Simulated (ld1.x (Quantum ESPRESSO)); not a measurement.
## At: ultrasoft pseudisation with PBE, fully relativistic reference atom.

- Element: astatine
- Generator: ld1.x (Quantum ESPRESSO) 7.5
- Type: ultrasoft
- Functional: PBE
- Relativity: fully relativistic
- Frozen core: [Xe] 4f14
- Valence charge: 17
- Reference configuration: 5d10 6s2 6p5
- Partial waves: 6s (bound): rcut 1.15, rcutus 1.55 bohr; 6s channel at 1.15 Ry: rcut 1.15, rcutus 1.55 bohr; 6p (bound): rcut 1.75, rcutus 2.15 bohr; 6p channel at 0.95 Ry: rcut 1.75, rcutus 2.15 bohr; 5d (bound): rcut 1.35, rcutus 1.45 bohr; 5d channel at -2.6 Ry: rcut 1.35, rcutus 1.45 bohr
- Local potential: all-electron potential smoothed inside 1.30 bohr (lloc = -1)
- Core correction: a·sin(br)/r model core inside 1.25 bohr
- Augmentation charge: PSQ, radius 1.00 bohr

Open shells are filled in proportion to 2j + 1 (rel_dist='average').

All-electron outer shells of the reference configuration (PBE, scalar-relativistic, ld1.x):

```json
{"shell": "5s", "level (eV)": "-186.52", "outermost node (bohr)": "0.43", "outermost maximum (bohr)": "0.74"}
{"shell": "5p", "level (eV)": "-116.83", "outermost node (bohr)": "0.46", "outermost maximum (bohr)": "0.82"}
{"shell": "5d", "level (eV)": "-39.62", "outermost node (bohr)": "0.49", "outermost maximum (bohr)": "0.97"}
{"shell": "6s", "level (eV)": "-19.37", "outermost node (bohr)": "0.93", "outermost maximum (bohr)": "1.70"}
{"shell": "6p", "level (eV)": "-6.67", "outermost node (bohr)": "1.07", "outermost maximum (bohr)": "2.19"}
```

Q: Does the generator finish with these settings?

A: No. ld1.x (Quantum ESPRESSO) 7.5 stopped with "chargeps: negative rho": the pseudo-density turned negative during the self-consistent test, most likely because a state had been found with a wrong node count and its wave set to zero before. Before that it printed "Warning: n=1, l=0 expected 0 nodes, found 1".

Cost: the run behind this lasted 0.23 s of wall time on one thread (processor not recorded).
